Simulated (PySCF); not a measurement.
Molecule: `FC(F)[SiH2][SiH2][SiH3]`, CH₈F₂Si₃.

Molfile (atoms numbered from 1):
```
CH8F2Si3
     RDKit          3D

 14 13  0  0  0  0  0  0  0  0999 V2000
   -0.9204    1.6291   -0.9722 F   0  0  0  0  0  0  0  0  0  0  0  0
   -1.8129    0.7187   -0.4877 C   0  0  0  0  0  0  0  0  0  0  0  0
   -1.8704   -0.3125   -1.3729 F   0  0  0  0  0  0  0  0  0  0  0  0
   -1.1684    0.0656    1.2093 Si  0  0  0  0  0  4  0  0  0  0  0  0
    0.8094   -1.0930    0.7247 Si  0  0  0  0  0  4  0  0  0  0  0  0
    2.0089    0.0650   -0.9271 Si  0  0  0  0  0  4  0  0  0  0  0  0
   -2.8058    1.2040   -0.4705 H   0  0  0  0  0  0  0  0  0  0  0  0
   -0.9273    1.2514    2.0858 H   0  0  0  0  0  0  0  0  0  0  0  0
   -2.2312   -0.7906    1.8181 H   0  0  0  0  0  0  0  0  0  0  0  0
    1.6237   -1.2139    1.9753 H   0  0  0  0  0  0  0  0  0  0  0  0
    0.4600   -2.4667    0.2464 H   0  0  0  0  0  0  0  0  0  0  0  0
    3.3347   -0.5954   -1.1375 H   0  0  0  0  0  0  0  0  0  0  0  0
    2.2393    1.4737   -0.4873 H   0  0  0  0  0  0  0  0  0  0  0  0
    1.2428    0.0477   -2.2063 H   0  0  0  0  0  0  0  0  0  0  0  0
  1  2  1  0
  2  3  1  0
  2  4  1  0
  4  5  1  0
  5  6  1  0
  2  7  1  0
  4  8  1  0
  4  9  1  0
  5 10  1  0
  5 11  1  0
  6 12  1  0
  6 13  1  0
  6 14  1  0
M  END
```

Spin–spin couplings on one PBE0-D3(BJ)/def2-SVP geometry, PySCF 2.14, gas phase, non-relativistic, equivalent pairs averaged (spin–dipole term only in couplings to heteroatoms); isotopes $^{29}$Si, $^{1}$H, $^{13}$C, $^{19}$F; basis pcJ-1.

Task: How do the couplings (Hz) change with the functional? Times are CPU seconds on shared hosts with different chips, so compare them loosely.

Result: 
```
functional  functions  $^{1}J$(Si6,H12)  $^{1}J$(Si4,H8)  $^{1}J$(Si5,H10)  $^{1}J$(C2,H7)  $^{1}J$(F1,C2)  $^{1}J$(Si5,Si6)  $^{1}J$(Si4,Si5)  core-s
        HF        254            -256.8           -249.5            -246.7           213.7          -186.3             144.6             143.1      72
       LDA        254            -177.7           -171.3            -172.3           140.8          -337.4              35.8              36.7      30
       PBE        254            -195.9           -187.5            -187.3           164.6          -346.1              47.1              46.7      48
       KT2        254            -225.3           -216.9            -217.6           176.7          -341.7              51.6              51.3      52
     B3LYP        254            -218.2           -209.5            -207.6           178.1          -316.6              67.5              66.5      70
      PBE0        254            -204.1           -197.3            -195.6           170.2          -309.8              64.4              64.2      92
     B97-2        254            -214.6           -207.1            -204.4           162.8          -303.7              79.0              77.6     120
```

Hardware for the timed runs behind this: one thread of Arm Neoverse V2 (where recorded). Some machines were shared with other jobs.
